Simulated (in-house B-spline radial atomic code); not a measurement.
Ionisation energies with and without relativity, with size and susceptibility from the Dirac run. Dirac energy differences include first-order Breit, QED and recoil terms. NIST's values go from ground level to ground level; the uncertainty of those that are theory runs from under 0.1 % in few-electron ions to several per cent in heavy many-electron ones. Computed with a B-spline radial code for spherical atoms: non-relativistic Hartree-Fock and Dirac-Hartree-Fock, averages of the configuration (point nuclei without relativity, finite nuclei with it).

For ions that NIST doesn't list, the configuration is carried over from the isoelectronic series.

```json
{"ion": "N3+", "configuration": "[He] 2s2", "configuration after": "[He] 2s1", "ionisation non-relativistic (eV)": "74.98", "ionisation Dirac Breit and QED (eV)": "75.02", "tabulated value (eV)": "77.4735", "tabulated kind": "measured", "radius at density 0.001 (bohr)": "2.421", "diamagnetic susceptibility (10⁻⁶ cm³/mol)": "-2.4047"}
{"ion": "O3+", "configuration": "[He] 2s2 2p1", "configuration after": "[He] 2s2", "ionisation non-relativistic (eV)": "77.20", "ionisation Dirac Breit and QED (eV)": "77.19", "tabulated value (eV)": "77.4135", "tabulated kind": "measured", "radius at density 0.001 (bohr)": "2.325", "diamagnetic susceptibility (10⁻⁶ cm³/mol)": "-2.6813"}
{"ion": "Al3+", "configuration": "[He] 2s2 2p6", "configuration after": "[He] 2s2 2p5", "ionisation non-relativistic (eV)": "118.57", "ionisation Dirac Breit and QED (eV)": "118.54", "tabulated value (eV)": "119.9924", "tabulated kind": "measured", "radius at density 0.001 (bohr)": "1.948", "diamagnetic susceptibility (10⁻⁶ cm³/mol)": "-2.8725"}
{"ion": "Cl3+", "configuration": "[Ne] 3s2 3p2", "configuration after": "[Ne] 3s2 3p1", "ionisation non-relativistic (eV)": "51.45", "ionisation Dirac Breit and QED (eV)": "51.44", "tabulated value (eV)": "53.24", "tabulated kind": "semi-empirical", "radius at density 0.001 (bohr)": "3.059", "diamagnetic susceptibility (10⁻⁶ cm³/mol)": "-9.1835"}
{"ion": "Ti3+", "configuration": "[Ar] 3d1", "configuration after": "[Ne] 3s2 3p6", "ionisation non-relativistic (eV)": "42.41", "ionisation Dirac Breit and QED (eV)": "42.21", "tabulated value (eV)": "43.26717", "tabulated kind": "measured", "radius at density 0.001 (bohr)": "2.759", "diamagnetic susceptibility (10⁻⁶ cm³/mol)": "-10.24"}
{"ion": "Cr3+", "configuration": "[Ar] 3d3", "configuration after": "[Ar] 3d2", "ionisation non-relativistic (eV)": "47.02", "ionisation Dirac Breit and QED (eV)": "46.77", "tabulated value (eV)": "49.16", "tabulated kind": "semi-empirical", "radius at density 0.001 (bohr)": "2.747", "diamagnetic susceptibility (10⁻⁶ cm³/mol)": "-10.435"}
{"ion": "Fe3+", "configuration": "[Ar] 3d5", "configuration after": "[Ar] 3d4", "ionisation non-relativistic (eV)": "51.35", "ionisation Dirac Breit and QED (eV)": "51.04", "tabulated value (eV)": "54.91", "tabulated kind": "measured", "radius at density 0.001 (bohr)": "2.689", "diamagnetic susceptibility (10⁻⁶ cm³/mol)": "-10.344"}
{"ion": "Cu3+", "configuration": "[Ar] 3d8", "configuration after": "[Ar] 3d7", "ionisation non-relativistic (eV)": "57.49", "ionisation Dirac Breit and QED (eV)": "57.09", "tabulated value (eV)": "57.38", "tabulated kind": "semi-empirical", "radius at density 0.001 (bohr)": "2.582", "diamagnetic susceptibility (10⁻⁶ cm³/mol)": "-9.9924"}
{"ion": "Re3+", "configuration": "[Xe] 4f14 5d4", "configuration after": "[Xe] 4f14 5d3", "ionisation non-relativistic (eV)": "39.22", "ionisation Dirac Breit and QED (eV)": "38.02", "tabulated value (eV)": "39.1", "tabulated kind": "tabulated theory", "radius at density 0.001 (bohr)": "3.407", "diamagnetic susceptibility (10⁻⁶ cm³/mol)": "-28.841"}
{"ion": "Np3+", "configuration": "[Rn] 5f4", "configuration after": "[Rn] 5f3", "ionisation non-relativistic (eV)": "38.38", "ionisation Dirac Breit and QED (eV)": "31.13", "tabulated value (eV)": "33.8", "tabulated kind": "semi-empirical", "radius at density 0.001 (bohr)": "3.561", "diamagnetic susceptibility (10⁻⁶ cm³/mol)": "-40.918"}
{"ion": "Sg3+", "configuration": "[Rn] 5f14 6d3", "configuration after": "[Rn] 5f14 6d2", "ionisation non-relativistic (eV)": "35.24", "ionisation Dirac Breit and QED (eV)": "33.22", "tabulated value (eV)": "35.5", "tabulated kind": "semi-empirical", "radius at density 0.001 (bohr)": "3.649", "diamagnetic susceptibility (10⁻⁶ cm³/mol)": "-40.794"}
{"ion": "Rg3+", "configuration": "[Rn] 5f14 6d6 7s2", "configuration after": "[Rn] 5f14 6d5 7s2", "ionisation non-relativistic (eV)": "-", "ionisation Dirac Breit and QED (eV)": "45.80", "tabulated value (eV)": "-", "tabulated kind": "-", "radius at density 0.001 (bohr)": "3.735", "diamagnetic susceptibility (10⁻⁶ cm³/mol)": "-45.698"}
{"ion": "Lv3+", "configuration": "[Rn] 5f14 6d10 7s2 7p1", "configuration after": "[Rn] 5f14 6d10 7s2", "ionisation non-relativistic (eV)": "30.57", "ionisation Dirac Breit and QED (eV)": "32.95", "tabulated value (eV)": "-", "tabulated kind": "-", "radius at density 0.001 (bohr)": "3.794", "diamagnetic susceptibility (10⁻⁶ cm³/mol)": "-47.912"}
{"ion": "Og3+", "configuration": "[Rn] 5f14 6d10 7s2 7p3", "configuration after": "[Rn] 5f14 6d10 7s2 7p2", "ionisation non-relativistic (eV)": "34.51", "ionisation Dirac Breit and QED (eV)": "37.35", "tabulated value (eV)": "-", "tabulated kind": "-", "radius at density 0.001 (bohr)": "3.984", "diamagnetic susceptibility (10⁻⁶ cm³/mol)": "-51.951"}
```

Timing: 55 timed runs behind this took 0.02 to 2.2 s of wall time each (median 0.32 s), on one thread (processor not recorded).
